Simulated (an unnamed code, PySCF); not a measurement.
Ga(H)(OH)2(SH2) (GaH5O2S), SMILES S.[OH][GaH][OH] (of its parts, which are bonded in the computed structure), neutral, multiplicity 1. Atoms are numbered in the order given.

```xyz
9

Ga     0.7402     0.1780    -0.3489
H      1.8888    -0.8170    -0.6813
O      0.6418     1.2471     1.1068
H      1.3350     1.1004     1.7622
O     -0.3757     0.7982    -1.6394
H     -0.6907     1.6896    -1.4381
S     -1.3566    -1.4908     0.3958
H     -1.6261    -0.5349     1.3161
H     -1.8181    -0.7244    -0.6265
```
Charge 0, spin multiplicity 1.

Geometry optimised at B3LYP-D3(BJ)/def2-SVP. The structure was generated by enumeration; whether it is a known compound was not checked. The values are those of a single conformer.

Two levels are set side by side: PBE-D3(BJ)/def2-SVP (unnamed code) and B3LYP-D3(BJ)/def2-SVP (unnamed code). Each level has its own optimised geometry; the coordinates shown are those of the second. Frequencies come from the Hessian of PySCF at each geometry. Differences are taken from unrounded values.

```tsv
quantity	B3LYP-D3(BJ)	PBE-D3(BJ)	PBE-D3(BJ) minus B3LYP-D3(BJ)
mean bond length (Å)	1.403	1.426	0.023
bond Ga1–O3 (Å)	1.809	1.818	0.009
bond Ga1–O5 (Å)	1.815	1.866	0.051
bond Ga1–H2 (Å)	1.556	1.564	0.008
bond O3–H4 (Å)	0.965	0.974	0.009
bond O5–H6 (Å)	0.967	0.976	0.010
bond S7–H8 (Å)	1.354	1.364	0.010
bond S7–H9 (Å)	1.359	1.419	0.061
highest harmonic wavenumber (cm⁻¹)	3853	3743	-110
mean harmonic wavenumber (cm⁻¹)	1066	1040	-26
zero-point energy (kcal/mol)	32.01	31.23	-0.78
```

Exact exchange shortens and stiffens bonds; PBE has none. Differences between two approximate levels are no errors against the true value.
